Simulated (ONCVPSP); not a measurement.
## Building the ONCV potential for thallium (Tl) (PW91, scalar-relativistic).

```json
{
  "Element": "Tl (Z = 81)",
  "Generator": "ONCVPSP 4.0.1",
  "Type": "optimised norm-conserving Vanderbilt (ONCV)",
  "Functional": "PW91",
  "Relativity": "scalar-relativistic",
  "Frozen core": "[Xe] 4f14",
  "Valence charge": "13",
  "Reference configuration": "5d10 6s1.75 6p1.25",
  "Partial waves": "6s: rc 1.70 bohr, ncon 5, nbas 9, qcut 4.2 1/bohr, 2 projectors, debl 1.8 Ha; 6p: rc 2.45 bohr, ncon 4, nbas 8, qcut 3.6 1/bohr, 3 projectors, debl 1.8 Ha; 5d: rc 1.60 bohr, ncon 4, nbas 9, qcut 8.8 1/bohr, 2 projectors, debl 2 Ha",
  "Local potential": "polynomial inside 1.00 bohr (lpopt 3, dvloc0 3 Ha)",
  "Core correction": "Teter function, fcfact 5.75, rcfact 1.45"
}
```

Question: Does this generation succeed?

Answer: No. ONCVPSP 4.0.1 stopped with "optimize: ERROR ps0norm > uunorm, code will stop": the continuity conditions at rc already need more norm inside rc than the all-electron wave has, so norm conservation cannot be met. It happened in the s channel.

The ONCVPSP run behind this lasted 0.33 s of wall time on one thread (processor not recorded).
